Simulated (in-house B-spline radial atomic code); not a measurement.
Ionisation energies along the 45-electron series, configuration [Kr] 4d9, as differences of self-consistent energies. NIST's values go from ground level to ground level; the uncertainty of those that are theory runs from under 0.1 % in few-electron ions to several per cent in heavy many-electron ones. Computed with a B-spline radial code for spherical atoms: non-relativistic Hartree-Fock, average of the configuration, point nuclei.

This level leaves out relativity, spin-orbit splitting included, which matters for heavy ions.

| ion | configuration after | ionisation energy (eV) | IE/(q+1)² (eV) | -ε less Coulomb ΔSCF (eV) | tabulated value (eV) | computed minus tabulated (eV) |
| --- | --- | --- | --- | --- | --- | --- |
| Pt33+ | [Kr] 4d8 | 1466.7 | 1.2688 | 1.586 | 1454 | 12.7 |
| Au34+ | [Kr] 4d8 | 1540.9 | 1.2579 | 1.5883 | 1527 | 13.9 |
| Hg35+ | [Kr] 4d8 | 1616.9 | 1.2476 | 1.5907 | 1603 | 13.9 |
| Tl36+ | [Kr] 4d8 | 1694.6 | 1.2379 | 1.593 | 1681 | 13.6 |
| Pb37+ | [Kr] 4d8 | 1774.1 | 1.2286 | 1.5953 | 1760 | 14.1 |
| Bi38+ | [Kr] 4d8 | 1855.2 | 1.2197 | 1.5976 | 1840 | 15.2 |
| Po39+ | [Kr] 4d8 | 1938.1 | 1.2113 | 1.5999 | 1923 | 15.1 |
| At40+ | [Kr] 4d8 | 2022.6 | 1.2032 | 1.6021 | 2007 | 15.6 |
| Rn41+ | [Kr] 4d8 | 2108.9 | 1.1955 | 1.6043 | 2094 | 14.9 |
| Fr42+ | [Kr] 4d8 | 2196.9 | 1.1882 | 1.6065 | 2182 | 14.9 |
| Ra43+ | [Kr] 4d8 | 2286.6 | 1.1811 | 1.6086 | 2271 | 15.6 |
| Ac44+ | [Kr] 4d8 | 2378.1 | 1.1744 | 1.6108 | 2362 | 16.1 |
| Th45+ | [Kr] 4d8 | 2471.2 | 1.1679 | 1.6128 | 2455 | 16.2 |
| Pa46+ | [Kr] 4d8 | 2566.1 | 1.1616 | 1.6149 | 2550 | 16.1 |
| U47+ | [Kr] 4d8 | 2662.6 | 1.1556 | 1.6169 | 2646 | 16.6 |
| Np48+ | [Kr] 4d8 | 2760.9 | 1.1499 | 1.6189 | 2745 | 15.9 |

Run times: 32 timed runs behind this took 0.04 to 0.08 s of wall time each (median 0.07 s), on one thread (processor not recorded).
